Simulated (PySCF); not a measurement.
H2Sb, charge +1, singlet, geometry from GFN2-xTB (a state made from the parent by changing its charge) (core potentials on Sb), atoms displaced at random by about 0.05 Å a coordinate; PySCF with B3LYP/def2-SVP.

Here is a job for PySCF.
```python
from pyscf import gto, scf, dft
from pyscf.geomopt import geometric_solver

mol = gto.Mole()
mol.atom = '''
    Sb    0.104585    0.066811    0.020856
    H    -1.199412   -1.039290    0.014976
    H     1.129140   -1.078451   -0.063288
'''
mol.basis = 'def2-svp'
mol.ecp = {'Sb': 'def2-svp'}
mol.charge = 1
mol.spin = 0
mol.verbose = 3
mol.build()

def method(m):
    mf = dft.RKS(m)
    mf.xc = 'b3lyp'
    return mf

conv, mol_eq = geometric_solver.kernel(method(mol), maxsteps=100, trust=0.02, tmax=0.3)
print('optimisation converged:', conv)
print(mol_eq.tostring(format='xyz'))
mf = method(mol_eq)
mf.kernel()
```

It wrote (shortened):

```
Custom engine selected.
Bonds will be generated from interatomic distances less than 1.20 times sum of covalent radii
9 internal coordinates being used (instead of 9 Cartesians)
Internal coordinate system (atoms numbered from 1):
Distance 1-2
Distance 1-3
Angle 2-1-3
Translation-X 1-3
Translation-Y 1-3
Translation-Z 1-3
Rotation-A 1-3
Rotation-B 1-3
Rotation-C 1-3
<class 'geometric.internal.Distance'> : 2
<class 'geometric.internal.Angle'> : 1
<class 'geometric.internal.TranslationX'> : 1
<class 'geometric.internal.TranslationY'> : 1
<class 'geometric.internal.TranslationZ'> : 1
<class 'geometric.internal.RotationA'> : 1
<class 'geometric.internal.RotationB'> : 1
<class 'geometric.internal.RotationC'> : 1
> ===== Optimization Info: ====
> Job type: Energy minimization
> Maximum number of optimization cycles: 100
> Initial / maximum trust radius (Angstrom): 0.020 / 0.300
> Convergence Criteria:
> Will converge when all 5 criteria are reached:
>  |Delta-E| < 1.00e-06
>  RMS-Grad  < 3.00e-04
>  Max-Grad  < 4.50e-04
>  RMS-Disp  < 1.20e-03
>  Max-Disp  < 1.80e-03
> === End Optimization Info ===

Geometry optimization cycle 1
Cartesian coordinates (Angstrom)
 Atom        New coordinates             dX        dY        dZ
  Sb   0.104585   0.066811   0.020856    0.000000  0.000000  0.000000
   H  -1.199412  -1.039290   0.014976    0.000000  0.000000  0.000000
   H   1.129140  -1.078451  -0.063288    0.000000  0.000000  0.000000

WARN: Mole.unit (angstrom) is changed to Bohr

converged SCF energy = -241.162278564312
--------------- RKS_Scanner gradients ---------------
         x                y                z
0 Sb     0.0473143661    -0.0596923559    -0.0041856894
1 H     0.0023190110     0.0029548186     0.0000539870
2 H    -0.0496328286     0.0567394153     0.0041329839
----------------------------------------------
cycle 1: E = -241.162278564  dE = -241.162  norm(grad) = 0.107393
Step    0 : Gradient = 6.200e-02/7.628e-02 (rms/max) Energy = -241.1622785643
[...]
Geometry optimization cycle 2
Cartesian coordinates (Angstrom)
 Atom        New coordinates             dX        dY        dZ
  Sb   0.089797   0.080410   0.021941   -0.014788  0.013599  0.001085
   H  -1.206918  -1.037875   0.015285   -0.007506  0.001415  0.000309
   H   1.151432  -1.093469  -0.064684    0.022292 -0.015018 -0.001396
converged SCF energy = -241.167799570331
--------------- RKS_Scanner gradients ---------------
         x                y                z
0 Sb     0.0319565065    -0.0411175248    -0.0028624795
1 H     0.0018466558     0.0025594181     0.0000521237
2 H    -0.0338022990     0.0385599083     0.0028116728
----------------------------------------------
cycle 2: E = -241.16779957  dE = -0.00552101  norm(grad) = 0.0732625
Step    1 : Displace = 1.990e-02/2.691e-02 (rms/max) Trust = 2.000e-02 (=) Grad = 4.230e-02/5.215e-02 (rms/max) E (change) = -241.1677995703 (-5.521e-03) Quality = 0.916
[...]
Geometry optimization cycle 3
Cartesian coordinates (Angstrom)
 Atom        New coordinates             dX        dY        dZ
  Sb   0.069355   0.103339   0.023620   -0.020442  0.022929  0.001680
   H  -1.216305  -1.037747   0.015600   -0.009387  0.000127  0.000314
   H   1.181249  -1.116543  -0.066692    0.029817 -0.023074 -0.002008
converged SCF energy = -241.172524214881
--------------- RKS_Scanner gradients ---------------
         x                y                z
0 Sb     0.0143068183    -0.0182361625    -0.0012741914
1 H     0.0007063516     0.0011545868     0.0000277637
2 H    -0.0150118876     0.0170832403     0.0012474792
----------------------------------------------
cycle 3: E = -241.172524215  dE = -0.00472464  norm(grad) = 0.0325492
Step    2 : Displace = 2.864e-02/3.774e-02 (rms/max) Trust = 2.828e-02 (+) Grad = 1.879e-02/2.321e-02 (rms/max) E (change) = -241.1725242149 (-4.725e-03) Quality = 1.084
[...]
Geometry optimization cycle 4
Cartesian coordinates (Angstrom)
 Atom        New coordinates             dX        dY        dZ
  Sb   0.052831   0.122410   0.024998   -0.016524  0.019070  0.001377
   H  -1.221880  -1.037905   0.015775   -0.005575 -0.000157  0.000176
   H   1.203287  -1.135519  -0.068283    0.022038 -0.018976 -0.001591
converged SCF energy = -241.173918602192
--------------- RKS_Scanner gradients ---------------
         x                y                z
0 Sb     0.0032067264    -0.0036330419    -0.0002658196
1 H     0.0000618157     0.0000578370     0.0000006719
2 H    -0.0032669983     0.0035769538     0.0002659043
----------------------------------------------
cycle 4: E = -241.173918602  dE = -0.00139439  norm(grad) = 0.00686283
Step    3 : Displace = 2.249e-02/2.909e-02 (rms/max) Trust = 4.000e-02 (+) Grad = 3.962e-03/4.853e-03 (rms/max) E (change) = -241.1739186022 (-1.394e-03) Quality = 1.183
[...]
Geometry optimization cycle 5
Cartesian coordinates (Angstrom)
 Atom        New coordinates             dX        dY        dZ
  Sb   0.047811   0.126400   0.025334   -0.005020  0.003990  0.000336
   H  -1.223967  -1.037157   0.015875   -0.002087  0.000748  0.000100
   H   1.210326  -1.140330  -0.068751    0.007039 -0.004811 -0.000468
converged SCF energy = -241.173993858889
--------------- RKS_Scanner gradients ---------------
         x                y                z
0 Sb     0.0003499985    -0.0005132636    -0.0000343763
1 H     0.0000795863     0.0000598310     0.0000001858
2 H    -0.0004279916     0.0004552412     0.0000348809
----------------------------------------------
cycle 5: E = -241.173993859  dE = -7.52567e-05  norm(grad) = 0.000888072
Step    4 : Displace = 6.300e-03/8.543e-03 (rms/max) Trust = 5.657e-02 (+) Grad = 5.127e-04/6.258e-04 (rms/max) E (change) = -241.1739938589 (-7.526e-05) Quality = 1.120
[...]
Geometry optimization cycle 6
Cartesian coordinates (Angstrom)
 Atom        New coordinates             dX        dY        dZ
  Sb   0.047252   0.126997   0.025375   -0.000559  0.000596  0.000041
   H  -1.224712  -1.037134   0.015899   -0.000745  0.000023  0.000024
   H   1.211569  -1.141018  -0.068842    0.001243 -0.000688 -0.000091
converged SCF energy = -241.173995209509
--------------- RKS_Scanner gradients ---------------
         x                y                z
0 Sb     0.0000469627     0.0000149541    -0.0000011221
1 H    -0.0000321632    -0.0000299681    -0.0000000968
2 H    -0.0000132067     0.0000168279     0.0000018977
----------------------------------------------
cycle 6: E = -241.17399521  dE = -1.35062e-06  norm(grad) = 6.94561e-05
Step    5 : Displace = 1.041e-03/1.427e-03 (rms/max) Trust = 8.000e-02 (+) Grad = 4.010e-05/4.930e-05 (rms/max) E (change) = -241.1739952095 (-1.351e-06) Quality = 1.014
[...]
Geometry optimization cycle 7
Cartesian coordinates (Angstrom)
 Atom        New coordinates             dX        dY        dZ
  Sb   0.047137   0.126951   0.025374   -0.000115 -0.000045 -0.000001
   H  -1.224624  -1.037063   0.015897    0.000088  0.000071 -0.000001
   H   1.211544  -1.141104  -0.068861   -0.000025 -0.000086 -0.000020
converged SCF energy = -241.173995216084
--------------- RKS_Scanner gradients ---------------
         x                y                z
0 Sb    -0.0000172538    -0.0000083631    -0.0000000377
1 H     0.0000151764     0.0000126034     0.0000002230
2 H     0.0000036725    -0.0000024255     0.0000004935
----------------------------------------------
cycle 7: E = -241.173995216  dE = -6.57502e-09  norm(grad) = 2.78652e-05
Step    6 : Displace = 1.039e-04/1.304e-04 (rms/max) Trust = 1.131e-01 (+) Grad = 1.609e-05/1.973e-05 (rms/max) E (change) = -241.1739952161 (-6.575e-09) Quality = 0.571
[...]
Converged! =D

optimisation converged: True
3
XYZ from PySCF
Sb          0.04713685        0.12695117        0.02537378
H          -1.22462413       -1.03706281        0.01589738
H           1.21154425       -1.14110366       -0.06886126
converged SCF energy = -241.173995216083
```
